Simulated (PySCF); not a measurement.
Species: C3H7FO3Si2.
Atom-mapped SMILES: `[CH3:1][O:2][C@:3]1([F:4])[SiH2:5][O:6][C:7](=[O:8])[SiH2:9]1`

Geometry (GFN2-xTB, Å), atoms numbered from 1 in this order:
```xyz
16
C3H7FO3Si2 angstrom
C     -2.334   -0.455   -0.829
O     -1.044   -0.998   -0.622
C     -0.256   -0.325    0.297
F     -0.894   -0.403    1.568
Si     0.159    1.545   -0.032
O      1.781    1.519    0.204
C      2.514    0.405    0.446
O      3.696    0.486    0.623
Si     1.456   -1.214    0.452
H     -2.925   -0.494    0.090
H     -2.272    0.584   -1.169
H     -2.803   -1.072   -1.593
H     -0.036    1.907   -1.429
H     -0.407    2.397    0.999
H      1.604   -1.888    1.735
H      1.753   -1.985   -0.749
```

NICS is the negative of the GIAO shielding at a point without a nucleus: at the ring centre (0) and 1 Å above and below it (1); zz is the component along the ring normal. Level: GIAO PBE0/pcSseg-1 (PySCF, non-relativistic, gas phase) on the GFN2-xTB geometry, one conformer.

Ring bond lengths (Å), with Mayer bond orders in brackets: C3–Si5 1.943 (0.81), Si5–O6 1.640 (0.91), O6–C7 1.356 (0.96), C7–Si9 1.934 (0.85), Si9–C3 1.935 (0.81).

**Question.** What do the NICS probes read (ppm)?

**Answer.** 
```tsv
ring	type	NICS(0)	NICS(1), two faces	NICS(1)zz, two faces	rms pucker (Å)	centre to ring atoms, mean (Å)
C3–Si5–O6–C7–Si9	5-membered ring with O and 2 Si; formal bonds all single	-1.1	-1.6 / -1.4	-0.1 / 0.1	0.05	1.49
```

**Question.** What can be read from them?

**Answer.** 
- C3–Si5–O6–C7–Si9: mean NICS(1)zz 0.0 ppm, near zero. C3, Si5, Si9 have four or more neighbours; no verdict on aromaticity is drawn.

**Question.** At the second NICS(1) probe listed for ring C3–Si5–O6–C7–Si9, 1 Å off the ring, what do the in-plane components average?

**Answer.** The isotropic value is a third of the trace: (3 × -1.4 − (0.1))/2 = -2.1 ppm.

**Question.** What are the shieldings of the ring atoms and their hydrogens in the same run (means over atoms taken as equivalent)?

**Answer.** 
```tsv
atoms	environment	σ isotropic (ppm)
C3	sp3 C–F carbon	53.3
Si5	oxygen-bound silicon	363.6
O6	oxygen singly bound to a carbonyl carbon	90.1
C7	carbonyl carbon	4.2
Si9	SiH2 silicon	415.3
H13	Si–H hydrogen	26.25
H14	Si–H hydrogen	26.32
H15	Si–H hydrogen	27.38
H16	Si–H hydrogen	27.42
```

The PBE0/pcSseg-1 NMR shielding run behind this (16 atoms in its input) took 39 s of wall time on one thread of Arm Neoverse V1, with a peak memory of 0.91 GiB. The host was shared with other jobs.
